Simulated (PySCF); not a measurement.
Species: hydrogen bromide with 1 H2O, sum formula H3OBr, charge 0, multiplicity 1. SMILES: Br.O
Coordinates optimised at B3LYP-D3(BJ)/def2-TZVP (unnamed code):
```
O
H 1 0.9639
H 1 0.9639 2 106.03
H 1 1.8713 2 111.85 3 122.18
Br 4 1.4479 2 155.96 1 171.84
```
Charge 0, spin multiplicity 1.

Dispersion corrections to the total energy (kcal/mol) from the dftd3 and dftd4 libraries through PySCF: D3(BJ) without and D4 with the three-body term, each with the damping fitted for the functional named.

```json
[
 {"functional": "r2SCAN", "D3(BJ)": "(withheld)", "D4": "-0.22"},
 {"functional": "CAM-B3LYP", "D3(BJ)": "(withheld)", "D4": "-0.74"},
 {"functional": "B3LYP", "D3(BJ)": "-1.78", "D4": "-1.35"},
 {"functional": "B2GP-PLYP", "D3(BJ)": "-0.58", "D4": "-0.37"},
 {"functional": "TPSS", "D3(BJ)": "-1.34", "D4": "-1.15"},
 {"functional": "LC-wPBE", "D3(BJ)": "-1.00", "D4": "-0.94"},
 {"functional": "HF", "D3(BJ)": "(withheld)", "D4": "-2.84"}
]
```

**Question.** What belongs in the gaps?

**Answer.** 
- r2SCAN, D3(BJ): -0.31
- CAM-B3LYP, D3(BJ): -0.84
- HF, D3(BJ): -8.02
